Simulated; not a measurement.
Results of a calculation; reference values are marked as such.
Th XLIV, 47 electrons, occupied as [Kr] 4d10 4f1. Code: a radial shooting solver on a logarithmic mesh with Libxc functionals. Model: Dirac Kohn-Sham, PBE, spin-unpolarised, spherical densities, finite nucleus; open shells fill j = l - 1/2 first; Fermi nuclear charge, rms radius 5.7848 fm.

Radial electron density D(r) = 4 pi r^2 rho(r):

r (bohr)  D(r) (e/bohr)
0.002081          50.89
0.002346          58.16
0.002645          66.05
0.002982          74.51
0.003362          83.40
0.003791          92.55
0.004274          101.7
0.004819          110.6
0.005434          118.9
0.006127          126.1
0.006908          131.9
0.007788          135.8
0.008781          137.8
0.009901          137.5
0.01116           135.3
0.01259           131.7
0.01419           127.3
0.016             123.4
0.01804           121.3
0.02034           122.1
0.02293           126.6
0.02607           135.5
0.02939           146.7
0.03314           158.6
0.03736           168.4
0.04212           173.4
0.0475            172.1
0.05355           164.8
0.06038           154.1
0.06808           144.5
0.07676           140.4
0.08654           143.9
0.09758           153.0
0.11              161.4
0.124             161.6
0.1399            149.0
0.1577            125.2
0.1778            98.39
0.2005            78.76
0.226             72.19
0.2548            76.30
0.2873            82.13
0.324             80.50
0.3653            68.06
0.4118            48.51
0.4643            28.75
0.5236            14.00
0.5903            5.516
0.6656            1.726
0.7504           0.4182
0.8461          0.07626
0.954           0.01014
1.076         0.0009498

D(r) has 4 maxima, at r = 0.00921, 0.0438, 0.117, 0.299 bohr, and minima at 0.0186, 0.0774, 0.226 bohr, inside which lie 2.06, 11.05, 29.27 electrons.

Run time: the run behind this took 0.1 s of wall time on one thread (processor not recorded).
